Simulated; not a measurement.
A set of 12 reactions (group exchange), with CCSD(T)/CBS values in kJ/mol:

```json
{"reaction": "`C=C(F)F` + `[CH3][InH2]` → `C=[C](F)[InH][CH3]` + H–F", "ΔE": "-60.2"}
{"reaction": "`C[Si](N)(O)F` + `BO` → `C[Si](N)(F)BO` + H₂O", "ΔE": "146.9"}
{"reaction": "`ClB(Cl)B1CN1` + `[InH3]` → `[InH2][B]1CN1` + `ClBCl`", "ΔE": "-16.6"}
{"reaction": "`CC[SiH2][SnH3]` + `BN` → `N[BH][SnH3]` + `CC[SiH3]`", "ΔE": "32.9"}
{"reaction": "`CN[Si](F)(F)F` + `[SnH4]` → `F[Si](F)(F)[SnH3]` + CH₃NH₂", "ΔE": "61.5"}
{"reaction": "`C[S][Zn][Br]` + `CCC` → `C[S][Zn][CH](C)C` + HBr", "ΔE": "191.0"}
{"reaction": "`[OH][AlH][CH2]N[SiH3]` + `C=C` → `C=CCN[SiH3]` + `[OH][AlH2]`", "ΔE": "14.0"}
{"reaction": "`C=C(F)F` + `FCF` → `C=C(F)C(F)F` + H–F", "ΔE": "-40.8"}
{"reaction": "`BO[SiH](C)Br` + `NC(O)O` → `C[SiH](N)Br` + `BOC(O)O`", "ΔE": "39.3"}
{"reaction": "`C/C=N\\[SiH3]` + `CC[SiH2]F` → `CC[SiH](F)[SiH3]` + `CC=N`", "ΔE": "36.0"}
{"reaction": "`CC(C)(N)CN` + `C=CCC` → `C=C(C)CC` + `CC(N)CN`", "ΔE": "1.5"}
{"reaction": "`CC#CCC` + `O=[CH][SnH3]` → `[CH3][SnH2][CH]=O` + `C#CCC`", "ΔE": "-16.9"}
```

Computed with an electronic-structure code on PBE0-D4/def2-TZVP structures; ΔE is electronic, products minus reactants. CCSD(T)/CBS adds triple-zeta CCSD(T) − MP2 to the extrapolated MP2 energy (def2 sets, frozen cores). This one scheme is used for every species. DFT in def2-TZVPP. B3LYP here is the variant with VWN-RPA as its local correlation; programs differ in this. Elements past krypton have def2 core potentials. For Br, In, Sn outer-core shells are correlated without core-valence functions, which leaves a few kJ/mol of doubt a bond. Scalar relativity is left out up to krypton. One conformer a species, not always the lowest.

Question: Give the mean, mean absolute and largest difference (level minus CCSD(T)/CBS, kJ/mol) for: PBE-D4, r2SCAN-D4, PBE0-D4, B3LYP-D4, ωB97X-V, r2SCAN, PBE0, HF/def2-TZVPP, MP2/def2-TZVPP, CCSD/def2-TZVPP, HF/def2-QZVPP, MP2/def2-QZVPP, HF/CBS(def2), MP2/CBS(def2). (Best estimate.)

Answer: Computed: 
```csv
level,mean,mean absolute,largest
PBE-D4,-0.5,13.0,23.7
r2SCAN-D4,5.5,8.2,29.4
PBE0-D4,2.5,9.1,24.7
B3LYP-D4,4.3,6.9,21.3
ωB97X-V,4.3,6.5,26.5
r2SCAN,5.7,8.2,30.7
PBE0,3.0,9.1,28.7
HF/def2-TZVPP,14.5,19.2,45.8
MP2/def2-TZVPP,0.5,4.4,-13.3
CCSD/def2-TZVPP,2.6,4.7,12.9
HF/def2-QZVPP,14.8,19.5,48.2
MP2/def2-QZVPP,0.1,3.8,10.5
HF/CBS(def2),14.9,19.5,48.5
MP2/CBS(def2),-0.5,3.9,10.4
```

The largest T1 diagnostic in the set is 0.016, for `O=[CH][SnH3]` (customary mark 0.02).

CCSD(T)/CBS is a level of theory with its own doubt, and the functionals carry their triple-zeta basis error, so these figures describe this set and don't rank the functionals.

Wall-clock times of runs on species here (2 to 18 atoms): PBE-D4/def2-TZVPP single point (46 runs), 0.2 to 24 s each on 2 to 4 threads, plus one NVIDIA H100 GPU for 4 of the runs; r2SCAN-D4/def2-TZVPP single point (46 runs), 0.45 to 20 s each on 2 to 4 threads, plus one NVIDIA H100 GPU for 4 of the runs; PBE0-D4/def2-TZVP relaxation (46 runs), 0.76 s to 2.4 min each on 2 to 4 threads, plus one NVIDIA H100 GPU for 5 of the runs; PBE0-D4/def2-TZVP vibrational analysis (39 runs), 0.8 s to 4.4 min each on 2 to 4 threads, plus one NVIDIA H100 GPU for 2 of the runs. They ran on various AMD EPYC, Arm Neoverse and Intel Xeon processors (where recorded). Some hosts and some GPUs were shared, so the times are rough. The program was a development build.
